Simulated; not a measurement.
Problem. These are the eigenvalues of the occupied orbitals of an atom or ion with whole-number occupations (hartree). Method: Dirac Kohn-Sham, LDA (Slater exchange, Perdew-Wang correlation), spin-unpolarised, spherical densities, finite nucleus; Fermi nuclear charge, rms radius of each element as measured or else 0.836 A^(1/3) + 0.57 fm; computed with a radial shooting solver on a logarithmic mesh with Libxc functionals.

orbital  eigenvalue
1s1/2     -5771.056
2s1/2     -1133.110
2p1/2     -1100.025
2p3/2     -836.0189
3s1/2     -297.5591
3p1/2     -281.8023
3p3/2     -219.0676
3d3/2     -194.2196
3d5/2     -182.5556
4s1/2     -81.78659
4p1/2     -74.30445
4p3/2     -56.96855
4d3/2     -45.17800
4d5/2     -42.17761
4f5/2     -26.62897
4f7/2     -25.77616
5s1/2     -20.17512
5p1/2     -16.98566
5p3/2     -12.31096
5d3/2      -7.64750
5d5/2      -6.96531
6s1/2      -3.87171
6p1/2      -2.87188
6p3/2      -2.09884
5f5/2      -1.74274
5f7/2      -1.63201
7s1/2      -1.04173

Which element is it, and in what charge state? The configuration may be excited. Open shells, if any, fill j = l - 1/2 first.

Solution. Z = 104, rutherfordium, charge +3: Rf3+ in [Rn] 5f14 7s1. The list shows which subshells hold electrons but not how many an open one holds; the 1s level, -5771.1 hartree, gives Z - s = 107.4 by -(Z - s)^2/2, which with screening and relativity narrows Z to a few neighbours, and the depths of the outer levels then fix element, charge and occupations together.

Cost: the calculation behind this took 0.26 s of wall time on one thread (processor not recorded).
